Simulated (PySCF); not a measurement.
Mean polarisability (bohr³) of eight compounds of closed-shell metals: PBE beside r2SCAN, computed with PySCF for isolated molecules in the bases named; differences from unrounded values. The eight are the first of their class met in an unordered collection, after screening for sound electronic states; none was chosen by its value. Each molecule has one DFT geometry for both levels.

| molecule | basis | r2SCAN |
|---|---|---|
| Al(F)(vinyl)2 (C₄H₆AlF), SMILES [CH]([Al]([CH]=C)[F])=C | def2-TZVP | 69.6 |
| Al(H)(OEt)(NH2) (C2H8AlNO), SMILES CC[O][AlH][NH2] | def2-TZVP | 62.3 |
| Ga(vinyl)(OH)(NH2) (C2H6GaNO), SMILES C=[CH][Ga]([NH2])[OH] | def2-TZVP | 61.6 |
| C3H6FGa, SMILES [CH3][Ga]([F])[CH]=C | def2-TZVP | 62.0 |
| AlFBr₂, SMILES [F][Al]([Br])[Br] | def2-TZVPD | 65.6 |
| Al(Cl)(Me)(NHMe) (C2H7AlClN), SMILES [CH3][Al]([NH]C)[Cl] | def2-TZVP | 70.2 |
| Al(H)2(nPr) (C3H9Al), SMILES CC[CH2][AlH2] | def2-TZVP | 66.9 |
| Be(NMe2)(SH) (C2H7BeNS), SMILES C[N](C)[Be][SH] | def2-TZVP | 70.5 |

Question: Estimate the PBE values and say how PBE differs from r2SCAN over the set. (Estimate from the structure and the level; the computed values follow.)

Answer: 
```
molecule                                                      PBE  difference
-----------------------------------------------------------  ----  ----------
Al(F)(vinyl)2 (C₄H₆AlF), SMILES [CH]([Al]([CH]=C)[F])=C      71.3         1.7
Al(H)(OEt)(NH2) (C2H8AlNO), SMILES CC[O][AlH][NH2]           64.7         2.4
Ga(vinyl)(OH)(NH2) (C2H6GaNO), SMILES C=[CH][Ga]([NH2])[OH]  63.4         1.8
C3H6FGa, SMILES [CH3][Ga]([F])[CH]=C                         63.6         1.5
AlFBr₂, SMILES [F][Al]([Br])[Br]                             68.8         3.2
Al(Cl)(Me)(NHMe) (C2H7AlClN), SMILES [CH3][Al]([NH]C)[Cl]    72.7         2.5
Al(H)2(nPr) (C3H9Al), SMILES CC[CH2][AlH2]                   68.8         2.0
Be(NMe2)(SH) (C2H7BeNS), SMILES C[N](C)[Be][SH]              72.9         2.3
```
PBE lies below r2SCAN in 0 and above it in 8 of the eight; the mean signed difference is 2.2 and the largest 3.2 bohr³.
